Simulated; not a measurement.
`OC[CH2][GeH3]` + `C=[CH][GaH2]` → `C=[CH][GaH][GeH3]` + `CCO`  (formal exchange of groups at a Ge–C bond)

Isolated molecules relaxed with PBE0-D4/def2-TZVP; ΔE leaves out vibrations. CCSD(T)/CBS adds triple-zeta CCSD(T) − MP2 to the extrapolated MP2 energy (def2 sets, frozen cores). Functionals use def2-TZVPP. For Ga, Ge outer-core shells are correlated without core-valence functions, which leaves a few kJ/mol of doubt a bond. Scalar relativity is left out up to krypton. Each species was taken in one conformer, which may not be the lowest.

Problem. Is it downhill or uphill in electronic energy at CCSD(T)/CBS, and by how much? (Best estimate.)

Solution. Computed: Downhill: ΔE = -0.61 eV.

Problem. What do these levels give: r2SCAN-D4, PBE0-D4, PBE, HF/def2-TZVPP, MP2/def2-TZVPP, HF/def2-QZVPP? (Best estimate.)

Solution. Computed: r2SCAN-D4 -0.66, PBE0-D4 -0.69, PBE -0.71, HF/def2-TZVPP -0.59, MP2/def2-TZVPP -0.58, HF/def2-QZVPP -0.58 eV.

Largest T1 diagnostic among the species: 0.013.

Wall times of runs on species here: PBE0-D4/def2-TZVP vibrational analysis (3 runs), 51 s to 2.2 min each. They ran on 2 to 4 threads of Arm Neoverse V2 or Intel Xeon 6975P-C (where recorded). Some shared hosts; development build.
